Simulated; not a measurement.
Input: A basis named .json is the Basis Set Exchange file of that set.

Input:
```yaml
crystal:
  periodic: [false, false, false]
  atoms:
    - {symbol: Ta, position_ang: [0.00000000, 0.00000000, 0.00000000]}
basis:
  gaussian:
    orbitals: def2-QZVPPD.json
total_charge: -1
magnetization: {spin_polarized: true, initial_magnetization: 4}
correlation: {method: ccsd_t, electrons: outside_noble_gas}
scf: {lower_state_search: full}
```

### Question
Which total energy does the run end on?

### Answer
-56.38645 Eh (CCSD(T)/def2-QZVPPD). The basis has 84 functions.

The reference is a saddle point of unrestricted Hartree-Fock (-56.26721 Eh), and its T1 diagnostic is large, 0.057. The lowest determinant found (-56.27870 Eh) gives a higher CCSD(T) energy, -56.37801 Eh. The determinant used is spin-contaminated: <S^2> is 6.14 against 6.00 for a pure state.
